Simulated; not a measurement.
Isolated molecules relaxed with PBE0-D4/def2-TZVP; ΔE leaves out vibrations. CCSD(T)/CBS adds triple-zeta CCSD(T) − MP2 to the extrapolated MP2 energy (def2 sets, frozen cores). This one scheme is used for every species. Functionals use def2-TZVPP. For Br outer-core shells are correlated without core-valence functions, which leaves a few kJ/mol of doubt a bond. Scalar relativity is left out up to krypton. Each species was taken in one conformer, which may not be the lowest.

Consider the cleavage of the Al–B bond: `[CH3][Al]([Cl])[BH]O` + HBr → `[CH3][Al]([Cl])[Br]` + `BO`.

`[CH3][Al]([Cl])[BH]O`:

Cartesian coordinates in Å:
```
C -0.409 -0.320 -1.914
Al -0.603 0.388 -0.111
Cl -2.114 1.860 0.127
B 0.451 -0.131 1.683
O 1.729 0.298 1.827
H -0.235 0.490 -2.629
H 0.412 -1.035 -2.004
H -1.330 -0.822 -2.229
H -0.032 -0.775 2.586
H 2.132 0.047 2.664
```

HBr:

Z-matrix (Å, degrees):
```
Br
H 1 1.420
```

`[CH3][Al]([Cl])[Br]`:

Z-matrix (Å, degrees):
```
C
Al 1 1.929
H 1 1.091 2 111.8
H 1 1.094 2 110.3 3 121.0
H 1 1.094 2 110.3 3 -121.0
Cl 2 2.091 1 121.0 3 179.9
Br 2 2.249 1 122.4 3 -0.1
```

`BO`:

```xyz
5

B     0.170    0.270    0.274
O     0.163   -0.724   -0.635
H     1.234    0.580    0.726
H    -0.853    0.808    0.602
H    -0.714   -0.934   -0.967
```

| level | ΔE (kJ/mol) |
| --- | --- |
| r2SCAN-D4 | -205.5 |
| B2PLYP | -205.2 |
| PBE0 | -195.9 |
| CCSD(T)/def2-TZVPP | -200.6 |

Question: What does CCSD(T)/CBS give? (Best estimate.)

Answer: Computed: -204.7 kJ/mol. The listed levels differ from it by -0.8, -0.5, 8.8, 4.1 kJ/mol.

Largest T1 diagnostic among the species: 0.014.

In def2-TZVPP, CCSD(T) changes the Hartree–Fock value by +19.2 kJ/mol (the triples alone add +1.5 kJ/mol) and MP2 changes it by +6.2 kJ/mol. From PBE to PBE0 (25 % exact exchange), in def2-TZVPP and without D4, ΔE moves by −8.7 kJ/mol.

CCSD(T)/CBS has its own doubt, a few kJ/mol and more with outer-core shells, so smaller differences from it don't rank the levels.

Wall times of runs on species here (2 to 10 atoms): PBE0-D4/def2-TZVPP single point (4 runs), 0.5 to 6.5 s each on 2 to 4 threads; r2SCAN-D4/def2-TZVPP single point (4 runs), 1.1 to 9.5 s each on 2 to 4 threads; PBE0-D4/def2-TZVP vibrational analysis (3 runs), 3.5 s to 3.4 min each on 2 threads; PBE0-D4/def2-TZVP relaxation (4 runs), 2.5 s to 3.3 min each on 2 to 4 threads; CCSD(T)/def2-TZVPP single point (4 runs), 0.89 s to 2.8 min each on 2 to 4 threads. They ran on AMD EPYC 7R13 or Arm Neoverse V1 (where recorded). Some hosts were shared with other jobs. The program was a development build.
